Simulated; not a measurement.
Reaction (cleavage of the In–Ge bond): `[F][In]([Cl])[GeH3]` + `O=C/C=C\O` → `[F][In-]1([Cl])[O]C=CC=[O+]1` + GeH₄

Computed with an electronic-structure code on PBE0-D4/def2-TZVP structures; ΔE is electronic, products minus reactants. CCSD(T)/CBS adds triple-zeta CCSD(T) − MP2 to the extrapolated MP2 energy (def2 sets, frozen cores). Functionals use def2-TZVPP. B3LYP here is the variant with VWN-RPA as its local correlation; programs differ in this. HSE06 is defined as in plane-wave codes. def2 core potentials past Kr. For Ge, In outer-core shells are correlated without core-valence functions, which leaves a few kJ/mol of doubt a bond. Scalar relativity is left out up to krypton. One conformer a species, not always the lowest.

Is it downhill or uphill in electronic energy at CCSD(T)/CBS, and by how much? (Best estimate.)

The calculation gave: Downhill: ΔE = -63.7 kJ/mol.

What do these levels give: PBE-D4, B3LYP-D4, ωB97M-V, PBE-QIDH, PBE0, B3LYP, r2SCAN0, HSE06, SCS-MP2/def2-TZVPP, HF/def2-QZVPP, MP2/def2-QZVPP, SCS-MP2/def2-QZVPP? (Best estimate.)

The program gave: PBE-D4 -27.5, B3LYP-D4 -48.2, ωB97M-V -53.7, PBE-QIDH -54.2, PBE0 -34.8, B3LYP -38.5, r2SCAN0 -51.8, HSE06 -34.1, SCS-MP2/def2-TZVPP -63.8, HF/def2-QZVPP -92.2, MP2/def2-QZVPP -58.2, SCS-MP2/def2-QZVPP -65.3 kJ/mol.

Largest T1 diagnostic among the species: 0.018.

At CCSD(T), def2-SVP lies −14.3 kJ/mol from the extrapolated value and def2-TZVPP +0.7 kJ/mol. In def2-TZVPP, CCSD(T) changes the Hartree–Fock value by +27.4 kJ/mol (the triples alone add +1.0 kJ/mol) and MP2 changes it by +33.2 kJ/mol.

Wall times of runs on species here (5 to 11 atoms): PBE-D4/def2-TZVPP single point (4 runs), 0.8 to 9.5 s each on 2 to 4 threads, plus one NVIDIA H100 GPU for one of the runs; PBE0-D4/def2-TZVP vibrational analysis (4 runs), 17 s to 2.3 min each on 2 to 4 threads, plus one NVIDIA H100 GPU for one of the runs. They ran on AMD EPYC 7R13 or Arm Neoverse V1 (where recorded). Some hosts and some GPUs were shared with other jobs. The program was a development build.
